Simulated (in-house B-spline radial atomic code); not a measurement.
## Sg VII (Sg6+): [Xe] 4f13 5d10 5f14 6s2 6p6 8d1 (an excited or competing configuration)

Method: Dirac-Hartree-Fock, average of configuration, Fermi nucleus of rms radius 5.96664 fm. Calculated with an all-electron radial atomic-structure program (B-spline basis).

Screening seen three ways: the hydrogenic charge with the same mean radius, Z_r = [3n² - l(l+1)]/(2<r>), the one with the same energy, Z_e = n√(-2ε), and Slater's rules. Values are occupation-weighted means over j. An effective charge above Z reflects the relativistic contraction of the inner shells.

```tsv
shell	electrons	ε (eV)	<r> (bohr)	Z_r	Z_e	Slater
1s	2	-166210	0.01088	137.90	110.53	105.70
2s	2	-33208	0.04469	134.25	98.81	101.85
2p	6	-26871	0.04349	114.96	88.88	101.85
3s	2	-8943.6	0.1175	114.90	76.92	94.75
3p	6	-7190	0.1239	100.89	68.96	94.75
3d	10	-5616.6	0.116	90.52	60.95	84.85
4s	2	-2600.7	0.2522	95.16	55.30	78.25
4p	6	-2012.9	0.2747	83.72	48.65	78.25
4d	10	-1425	0.2868	73.22	40.94	66.85
4f	13	-915.35	0.276	65.22	32.81	55.80
5s	2	-720.05	0.5067	74.01	36.37	49.20
5p	6	-522	0.5712	63.91	30.97	49.20
5d	10	-312.5	0.6569	52.52	23.96	35.85
6s	2	-189.53	1.063	50.78	22.39	17.35
6p	6	-132.28	1.266	41.86	18.71	17.35
5f	14	-129.43	0.8136	38.72	15.42	24.45
8d	1	-24.484	5.515	16.86	10.73	7.00
```

The least bound orbital is 8d5/2 at -24.31 eV, and it is also the most diffuse (<r> = 5.557 bohr). The part-filled 4f shell lies below the filled 5f shell in orbital energy.

Spin-orbit splittings of the orbital energies (j = l + 1/2 above j = l - 1/2 when positive): 2p 7976 eV, 3p 1920 eV, 3d 347.7 eV, 4p 543.4 eV, 4d 93.37 eV, 4f 26.57 eV, 5p 148.6 eV, 5d 22.42 eV, 6p 31.17 eV, 5f 4.22 eV, 8d 0.4288 eV.

For the 1s electron the small component carries 17.9 % of the norm, the zero-frequency Breit interaction raises the level by 852.7 eV, self-energy by 643.8 eV, and vacuum polarisation lowers it by 203 eV.

Cost: the calculation behind this took 2 s of wall time on one thread (processor not recorded).
